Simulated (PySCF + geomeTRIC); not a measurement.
These are PySCF + geomeTRIC with r2SCAN-D4/def2-TZVP values and carry that method's errors. fastk is a local helper that only speeds up exchange builds. No frequencies were computed at this level.

```python
import json, numpy as np
from pyscf import gto, dft
from fastk import lowrank_exchange
atoms = """
Si     2.751117    -0.862015     0.134536
Si     1.267617     0.427241     1.365684
Si    -0.881428     0.161973     0.437090
Si    -2.829268    -0.875257    -0.246076
Si     0.201575     2.192108     0.120790
H      4.111612    -0.321983     0.252908
H      2.566991    -1.097164    -1.306552
H      2.813447    -2.205695     0.725284
H     -2.545074    -1.830999    -1.333828
H     -3.943967    -0.039477    -0.741432
H     -3.389211    -1.639708     0.884704
H      0.102140     2.756814    -1.244055
H     -0.225553     3.334160     0.950945
"""
def scf(charge, spin, dm0=None):
    mol = gto.M(atom=atoms, basis='def2-tzvp', ecp={}, charge=charge, spin=spin, verbose=3, max_memory=5040)
    mf = dft.KS(mol, xc='r2scan').density_fit(auxbasis="def2-universal-jkfit")
    mf.disp = 'd4'
    mf.grids.level = 4
    mf.conv_tol = 1e-8
    mf.max_cycle = 60
    mf.kernel(dm0)
    if not mf.converged:
        mf = mf.newton().run(mf.mo_coeff, mf.mo_occ).undo_soscf()
    return mf
mf = scf(0, 0)
from pyscf.geomopt.geometric_solver import kernel as optimize
path = []
done, mol = optimize(mf, maxsteps=80, assert_convergence=False, callback=lambda env: path.append((env["energy"], bool(env["g_scanner"].converged))))
res = dict(converged=bool(done and path[-1][1]), energy=path[-1][0], path=[e for e, c in path], xyz=mol.atom_coords(unit="Angstrom").tolist(), nao=mol.nao)
json.dump(res, open("result.json", "w"))
```

Output:

```
converged SCF energy = -1452.09421968928
Geometry optimization cycle 1
converged SCF energy = -1452.09421969616
cycle 1: E = -1452.0942197  dE = -1452.09  norm(grad) = 0.0582765
Geometry optimization cycle 2
converged SCF energy = -1452.1049277711
cycle 2: E = -1452.10492777  dE = -0.0107081  norm(grad) = 0.0277527
Geometry optimization cycle 3
converged SCF energy = -1452.10831154041
cycle 3: E = -1452.10831154  dE = -0.00338377  norm(grad) = 0.0186685
Geometry optimization cycle 4
converged SCF energy = -1452.1097205354
cycle 4: E = -1452.10972054  dE = -0.00140899  norm(grad) = 0.0117724
Geometry optimization cycle 5
converged SCF energy = -1452.11132226638
cycle 5: E = -1452.11132227  dE = -0.00160173  norm(grad) = 0.0110099
Geometry optimization cycle 6
converged SCF energy = -1452.11225358785
cycle 6: E = -1452.11225359  dE = -0.000931321  norm(grad) = 0.0122912
Geometry optimization cycle 7
converged SCF energy = -1452.11411994871
cycle 7: E = -1452.11411995  dE = -0.00186636  norm(grad) = 0.0137602
Geometry optimization cycle 8
converged SCF energy = -1452.11531266591
cycle 8: E = -1452.11531267  dE = -0.00119272  norm(grad) = 0.0116671
Geometry optimization cycle 9
converged SCF energy = -1452.11638587455
cycle 9: E = -1452.11638587  dE = -0.00107321  norm(grad) = 0.00737623
Geometry optimization cycle 10
converged SCF energy = -1452.11710078099
cycle 10: E = -1452.11710078  dE = -0.000714906  norm(grad) = 0.00611884
Geometry optimization cycle 11
converged SCF energy = -1452.11792234855
cycle 11: E = -1452.11792235  dE = -0.000821568  norm(grad) = 0.0083746
Geometry optimization cycle 12
converged SCF energy = -1452.11775897784
cycle 12: E = -1452.11775898  dE = 0.000163371  norm(grad) = 0.0110976
Geometry optimization cycle 13
converged SCF energy = -1452.11861401261
cycle 13: E = -1452.11861401  dE = -0.000855035  norm(grad) = 0.00644481
Geometry optimization cycle 14
converged SCF energy = -1452.11875543901
cycle 14: E = -1452.11875544  dE = -0.000141426  norm(grad) = 0.0031703
Geometry optimization cycle 15
converged SCF energy = -1452.11882862576
cycle 15: E = -1452.11882863  dE = -7.31868e-05  norm(grad) = 0.00182071
Geometry optimization cycle 16
converged SCF energy = -1452.11885722082
cycle 16: E = -1452.11885722  dE = -2.85951e-05  norm(grad) = 0.00178062
Geometry optimization cycle 17
converged SCF energy = -1452.11893180279
cycle 17: E = -1452.1189318  dE = -7.4582e-05  norm(grad) = 0.00182191
Geometry optimization cycle 18
converged SCF energy = -1452.1190005153
cycle 18: E = -1452.11900052  dE = -6.87125e-05  norm(grad) = 0.00177742
Geometry optimization cycle 19
converged SCF energy = -1452.11903742621
cycle 19: E = -1452.11903743  dE = -3.69109e-05  norm(grad) = 0.00197811
Geometry optimization cycle 20
converged SCF energy = -1452.11882354991
cycle 20: E = -1452.11882355  dE = 0.000213876  norm(grad) = 0.00583167
Geometry optimization cycle 21
converged SCF energy = -1452.11906621464
cycle 21: E = -1452.11906621  dE = -0.000242665  norm(grad) = 0.00243988
Geometry optimization cycle 22
converged SCF energy = -1452.11913215672
cycle 22: E = -1452.11913216  dE = -6.59421e-05  norm(grad) = 0.00132652
Geometry optimization cycle 23
converged SCF energy = -1452.11918236319
cycle 23: E = -1452.11918236  dE = -5.02065e-05  norm(grad) = 0.00164661
Geometry optimization cycle 24
converged SCF energy = -1452.1192343218
cycle 24: E = -1452.11923432  dE = -5.19586e-05  norm(grad) = 0.00137382
Geometry optimization cycle 25
converged SCF energy = -1452.11926869905
cycle 25: E = -1452.1192687  dE = -3.43772e-05  norm(grad) = 0.00105308
Geometry optimization cycle 26
converged SCF energy = -1452.11929287956
cycle 26: E = -1452.11929288  dE = -2.41805e-05  norm(grad) = 0.000951089
Geometry optimization cycle 27
converged SCF energy = -1452.11930959361
cycle 27: E = -1452.11930959  dE = -1.6714e-05  norm(grad) = 0.000964833
Geometry optimization cycle 28
converged SCF energy = -1452.11932942911
cycle 28: E = -1452.11932943  dE = -1.98355e-05  norm(grad) = 0.00111377
Geometry optimization cycle 29
converged SCF energy = -1452.11935840624
cycle 29: E = -1452.11935841  dE = -2.89771e-05  norm(grad) = 0.00130277
Geometry optimization cycle 30
converged SCF energy = -1452.11937336879
cycle 30: E = -1452.11937337  dE = -1.49626e-05  norm(grad) = 0.00118214
Geometry optimization cycle 31
converged SCF energy = -1452.11938225054
cycle 31: E = -1452.11938225  dE = -8.88175e-06  norm(grad) = 0.000799533
Geometry optimization cycle 32
converged SCF energy = -1452.11938742479
cycle 32: E = -1452.11938742  dE = -5.17425e-06  norm(grad) = 0.000543248
Geometry optimization cycle 33
converged SCF energy = -1452.11939239099
cycle 33: E = -1452.11939239  dE = -4.9662e-06  norm(grad) = 0.000515277
Geometry optimization cycle 34
converged SCF energy = -1452.11939928523
cycle 34: E = -1452.11939929  dE = -6.89423e-06  norm(grad) = 0.000612304
Geometry optimization cycle 35
converged SCF energy = -1452.11940506376
cycle 35: E = -1452.11940506  dE = -5.77853e-06  norm(grad) = 0.000526703
Geometry optimization cycle 36
converged SCF energy = -1452.11940938125
cycle 36: E = -1452.11940938  dE = -4.3175e-06  norm(grad) = 0.000311623
Geometry optimization cycle 37
converged SCF energy = -1452.11941196386
cycle 37: E = -1452.11941196  dE = -2.5826e-06  norm(grad) = 0.000342592
Geometry optimization cycle 38
converged SCF energy = -1452.11941365942
cycle 38: E = -1452.11941366  dE = -1.69556e-06  norm(grad) = 0.000386816
Geometry optimization cycle 39
converged SCF energy = -1452.11941505494
cycle 39: E = -1452.11941505  dE = -1.39552e-06  norm(grad) = 0.000301821
Geometry optimization cycle 40
converged SCF energy = -1452.11941552937
cycle 40: E = -1452.11941553  dE = -4.74435e-07  norm(grad) = 0.000144677
Geometry optimization cycle 41
converged SCF energy = -1452.11941564528
cycle 41: E = -1452.11941565  dE = -1.15906e-07  norm(grad) = 5.63204e-05
<class 'geometric.internal.Distance'> : 13
<class 'geometric.internal.Angle'> : 21
<class 'geometric.internal.OutOfPlane'> : 3
<class 'geometric.internal.Dihedral'> : 25
<class 'geometric.internal.TranslationX'> : 1
<class 'geometric.internal.TranslationY'> : 1
<class 'geometric.internal.TranslationZ'> : 1
<class 'geometric.internal.RotationA'> : 1
<class 'geometric.internal.RotationB'> : 1
<class 'geometric.internal.RotationC'> : 1
Step    0 : Gradient = 1.616e-02/3.524e-02 (rms/max) Energy = -1452.0942196962
Step    1 : Displace = 1.024e-01/1.657e-01 (rms/max) Trust = 1.000e-01 (=) Grad = 7.697e-03/1.623e-02 (rms/max) E (change) = -1452.1049277711 (-1.071e-02) Quality = 1.414
Step    2 : Displace = 9.024e-02/1.358e-01 (rms/max) Trust = 1.414e-01 (+) Grad = 5.178e-03/1.141e-02 (rms/max) E (change) = -1452.1083115404 (-3.384e-03) Quality = 1.057
Step    3 : Displace = 3.491e-02/5.036e-02 (rms/max) Trust = 2.000e-01 (+) Grad = 3.265e-03/7.676e-03 (rms/max) E (change) = -1452.1097205354 (-1.409e-03) Quality = 1.571
Step    4 : Displace = 8.278e-02/1.227e-01 (rms/max) Trust = 2.828e-01 (+) Grad = 3.054e-03/7.879e-03 (rms/max) E (change) = -1452.1113222664 (-1.602e-03) Quality = 1.274
Step    5 : Displace = 6.207e-02/9.847e-02 (rms/max) Trust = 3.000e-01 (+) Grad = 3.409e-03/8.817e-03 (rms/max) E (change) = -1452.1122535878 (-9.313e-04) Quality = 1.659
Step    6 : Displace = 1.496e-01/2.536e-01 (rms/max) Trust = 3.000e-01 (=) Grad = 3.816e-03/9.180e-03 (rms/max) E (change) = -1452.1141199487 (-1.866e-03) Quality = 1.364
Step    7 : Displace = 1.117e-01/2.111e-01 (rms/max) Trust = 3.000e-01 (=) Grad = 3.236e-03/7.181e-03 (rms/max) E (change) = -1452.1153126659 (-1.193e-03) Quality = 1.484
Step    8 : Displace = 1.238e-01/2.591e-01 (rms/max) Trust = 3.000e-01 (=) Grad = 2.046e-03/4.240e-03 (rms/max) E (change) = -1452.1163858745 (-1.073e-03) Quality = 1.386
Step    9 : Displace = 1.104e-01/2.443e-01 (rms/max) Trust = 3.000e-01 (=) Grad = 1.697e-03/3.937e-03 (rms/max) E (change) = -1452.1171007810 (-7.149e-04) Quality = 1.500
Step   10 : Displace = 1.896e-01/4.007e-01 (rms/max) Trust = 3.000e-01 (=) Grad = 2.323e-03/5.574e-03 (rms/max) E (change) = -1452.1179223485 (-8.216e-04) Quality = 1.450
Step   11 : Displace = 3.018e-01/5.338e-01 (rms/max) Trust = 3.000e-01 (=) Grad = 3.078e-03/6.031e-03 (rms/max) E (change) = -1452.1177589778 (+1.634e-04) Quality = -0.314
Step   12 : Displace = 1.588e-01/2.523e-01 (rms/max) Trust = 1.500e-01 (-) Grad = 1.787e-03/3.719e-03 (rms/max) E (change) = -1452.1186140126 (-8.550e-04) Quality = 0.680
Step   13 : Displace = 2.107e-02/3.700e-02 (rms/max) Trust = 1.500e-01 (=) Grad = 8.793e-04/2.052e-03 (rms/max) E (change) = -1452.1187554390 (-1.414e-04) Quality = 1.316
Step   14 : Displace = 2.319e-02/3.651e-02 (rms/max) Trust = 2.121e-01 (+) Grad = 5.050e-04/1.258e-03 (rms/max) E (change) = -1452.1188286258 (-7.319e-05) Quality = 1.093
Step   15 : Displace = 1.344e-02/2.593e-02 (rms/max) Trust = 3.000e-01 (+) Grad = 4.939e-04/1.210e-03 (rms/max) E (change) = -1452.1188572208 (-2.860e-05) Quality = 1.673
Step   16 : Displace = 4.916e-02/9.281e-02 (rms/max) Trust = 3.000e-01 (=) Grad = 5.053e-04/9.664e-04 (rms/max) E (change) = -1452.1189318028 (-7.458e-05) Quality = 1.302
Step   17 : Displace = 4.677e-02/8.715e-02 (rms/max) Trust = 3.000e-01 (=) Grad = 4.930e-04/9.887e-04 (rms/max) E (change) = -1452.1190005153 (-6.871e-05) Quality = 1.591
Step   18 : Displace = 1.007e-01/1.899e-01 (rms/max) Trust = 3.000e-01 (=) Grad = 5.486e-04/1.050e-03 (rms/max) E (change) = -1452.1190374262 (-3.691e-05) Quality = 0.499
Step   19 : Displace = 1.438e-01/2.245e-01 (rms/max) Trust = 3.000e-01 (=) Grad = 1.617e-03/4.076e-03 (rms/max) E (change) = -1452.1188235499 (+2.139e-04) Quality = -1.056
Step   20 : Displace = 7.260e-02/1.153e-01 (rms/max) Trust = 7.190e-02 (x) Grad = 6.767e-04/1.457e-03 (rms/max) E (change) = -1452.1190662146 (-2.879e-05) Quality = 0.202
Step   21 : Displace = 3.774e-02/5.344e-02 (rms/max) Trust = 3.595e-02 (-) Grad = 3.679e-04/7.463e-04 (rms/max) E (change) = -1452.1191321567 (-6.594e-05) Quality = 0.615
Step   22 : Displace = 3.603e-02/7.026e-02 (rms/max) Trust = 3.595e-02 (=) Grad = 4.567e-04/8.371e-04 (rms/max) E (change) = -1452.1191823632 (-5.021e-05) Quality = 1.290
Step   23 : Displace = 5.110e-02/1.013e-01 (rms/max) Trust = 5.084e-02 (+) Grad = 3.810e-04/8.539e-04 (rms/max) E (change) = -1452.1192343218 (-5.196e-05) Quality = 1.163
Step   24 : Displace = 3.596e-02/6.933e-02 (rms/max) Trust = 7.190e-02 (+) Grad = 2.921e-04/6.597e-04 (rms/max) E (change) = -1452.1192686990 (-3.438e-05) Quality = 1.378
Step   25 : Displace = 3.929e-02/7.725e-02 (rms/max) Trust = 1.017e-01 (+) Grad = 2.638e-04/6.613e-04 (rms/max) E (change) = -1452.1192928796 (-2.418e-05) Quality = 1.335
Step   26 : Displace = 2.507e-02/4.507e-02 (rms/max) Trust = 1.438e-01 (+) Grad = 2.676e-04/5.769e-04 (rms/max) E (change) = -1452.1193095936 (-1.671e-05) Quality = 1.427
Step   27 : Displace = 3.090e-02/5.362e-02 (rms/max) Trust = 2.034e-01 (+) Grad = 3.089e-04/6.250e-04 (rms/max) E (change) = -1452.1193294291 (-1.984e-05) Quality = 1.557
Step   28 : Displace = 4.983e-02/8.414e-02 (rms/max) Trust = 2.876e-01 (+) Grad = 3.613e-04/7.929e-04 (rms/max) E (change) = -1452.1193584062 (-2.898e-05) Quality = 1.348
Step   29 : Displace = 2.807e-02/4.768e-02 (rms/max) Trust = 3.000e-01 (+) Grad = 3.279e-04/7.590e-04 (rms/max) E (change) = -1452.1193733688 (-1.496e-05) Quality = 1.375
Step   30 : Displace = 1.181e-02/2.163e-02 (rms/max) Trust = 3.000e-01 (=) Grad = 2.218e-04/5.867e-04 (rms/max) E (change) = -1452.1193822505 (-8.882e-06) Quality = 1.401
Step   31 : Displace = 4.651e-03/7.370e-03 (rms/max) Trust = 3.000e-01 (=) Grad = 1.507e-04/3.806e-04 (rms/max) E (change) = -1452.1193874248 (-5.174e-06) Quality = 1.464
Step   32 : Displace = 7.190e-03/1.429e-02 (rms/max) Trust = 3.000e-01 (=) Grad = 1.429e-04/3.493e-04 (rms/max) E (change) = -1452.1193923910 (-4.966e-06) Quality = 1.569
Step   33 : Displace = 1.668e-02/3.429e-02 (rms/max) Trust = 3.000e-01 (=) Grad = 1.698e-04/4.668e-04 (rms/max) E (change) = -1452.1193992852 (-6.894e-06) Quality = 1.459
Step   34 : Displace = 2.018e-02/4.127e-02 (rms/max) Trust = 3.000e-01 (=) Grad = 1.461e-04/3.775e-04 (rms/max) E (change) = -1452.1194050638 (-5.779e-06) Quality = 1.421
Step   35 : Displace = 1.649e-02/3.235e-02 (rms/max) Trust = 3.000e-01 (=) Grad = 8.643e-05/1.438e-04 (rms/max) E (change) = -1452.1194093813 (-4.317e-06) Quality = 1.376
Step   36 : Displace = 8.885e-03/1.719e-02 (rms/max) Trust = 3.000e-01 (=) Grad = 9.502e-05/2.164e-04 (rms/max) E (change) = -1452.1194119639 (-2.583e-06) Quality = 1.296
Step   37 : Displace = 5.876e-03/1.011e-02 (rms/max) Trust = 3.000e-01 (=) Grad = 1.073e-04/2.316e-04 (rms/max) E (change) = -1452.1194136594 (-1.696e-06) Quality = 1.304
Step   38 : Displace = 6.472e-03/9.193e-03 (rms/max) Trust = 3.000e-01 (=) Grad = 8.371e-05/2.133e-04 (rms/max) E (change) = -1452.1194150549 (-1.396e-06) Quality = 1.123
Step   39 : Displace = 3.166e-03/5.031e-03 (rms/max) Trust = 3.000e-01 (=) Grad = 4.013e-05/1.032e-04 (rms/max) E (change) = -1452.1194155294 (-4.744e-07) Quality = 0.975
Step   40 : Displace = 8.386e-04/1.321e-03 (rms/max) Trust = 3.000e-01 (=) Grad = 1.562e-05/3.356e-05 (rms/max) E (change) = -1452.1194156453 (-1.159e-07) Quality = 0.929
Converged! =D
```

Cost: roughly 60 core-minutes.
